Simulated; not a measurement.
Reactions of CH7BGeO (`[BH2][GeH]([CH3])[OH]`).

Computed with an electronic-structure code on PBE0-D4/def2-TZVP structures; ΔE is electronic, products minus reactants. CBS: MP2 limit from def2 TZ/QZ plus the TZ coupled-cluster correction, frozen cores. This one scheme is used for every species, atoms too. DFT in def2-TZVPP. No spin–orbit coupling; open shells (•) take unrestricted orbitals. Spin–orbit coupling would lower the free atoms: a little for B, C, O; clearly for Ge. def2 core potentials past Kr. Bonds to Ge, Sn are less sure, by a few kJ/mol each and by 10 to 20 or more in all where they break to atoms, as the def2 sets lack core-valence functions. Scalar relativity is left out up to krypton. One conformer a species, not always the lowest.

```
                                                                                             reaction  CCSD/CBS(def2) (eV)  ωB97M-V (eV)  PBE-D4 (eV)  HF/CBS(def2) (eV)
                                       `[BH2][GeH]([CH3])[OH]` + CH₄ → `[BH2][GeH]([CH3])[CH3]` + H₂O                 0.47          0.51         0.47               0.67
                                                      `[BH2][GeH]([CH3])[OH]` → BH₃ + `[CH3][Ge][OH]`                 0.88          0.79         0.84               0.73
                                                  `[BH2][GeH]([CH3])[OH]` → B• + C• + Ge• + 7 H• + O•                38.16         38.49        38.79              28.68
                                 `[BH2][GeH]([CH3])[OH]` + `C=C(O)S` → `C=C(O)SC` + `[BH2][GeH2][OH]`                 0.40          0.37         0.34               0.35
                                        `[BH2][GeH]([CH3])[OH]` + NH₃ → `[CH3][GeH]([NH2])[OH]` + BH₃                -0.30         -0.32        -0.17              -0.46
                                                         `[BH2][GeH]([CH3])[OH]` → `BC` + `[OH][GeH]`                 0.78          0.63         0.65               0.57
                                       `[BH2][GeH]([CH3])[OH]` + NH₃ → `[BH2][GeH]([CH3])[NH2]` + H₂O                 0.27          0.31         0.30               0.37
                                              `[BH2][GeH]([CH3])[OH]` + H₂ → `[BH2][GeH2][CH3]` + H₂O                 0.02          0.08         0.06               0.01
`[BH2][GeH]([CH3])[OH]` + `C[O][SnH]([CH3])[NH2]` → `[BH2][GeH]([CH3])[NH2]` + `C[O][SnH]([CH3])[OH]`                 0.02          0.03         0.01               0.04
                                       `[BH2][GeH]([CH3])[OH]` + `BO` → `[CH3][GeH]([OH])[BH]O` + BH₃                 0.11          0.09         0.09               0.14
```

**Question.** Give the CCSD(T)/CBS values in the same order. (Best estimate.)

**Answer.** The calculation gave: 0.46, 0.89, 38.60, 0.40, -0.30, 0.80, 0.27, 0.06, 0.02, 0.10 eV.

Largest T1 diagnostic: 0.016, for `[OH][GeH]`.

Wall times of runs on species here (2 to 14 atoms): PBE-D4/def2-TZVPP single point (20 runs), 0.1 to 39 s each on 2 to 4 threads, plus one NVIDIA H100 GPU for 2 of the runs; PBE0-D4/def2-TZVPP single point (20 runs), 0.05 to 47 s each on 2 to 4 threads, plus one NVIDIA H100 GPU for 2 of the runs; B97M-V/def2-TZVPP single point (14 runs), 0.15 to 9.5 s each on 2 to 4 threads; CCSD(T)/def2-TZVPP single point (20 runs), 0.1 s to 5.4 min each on 2 to 4 threads, plus one NVIDIA H100 GPU for 3 of the runs; PBE0-D4/def2-TZVP relaxation (20 runs), 0.15 s to 2.2 min each on 2 to 4 threads, plus one NVIDIA H100 GPU for 2 of the runs; PBE0-D4/def2-TZVP vibrational analysis (14 runs), 0.15 s to 2.5 min each on 2 to 4 threads. They ran on various AMD EPYC, Arm Neoverse and Intel Xeon processors (where recorded). Some hosts and some GPUs were shared, and the program was a development build.
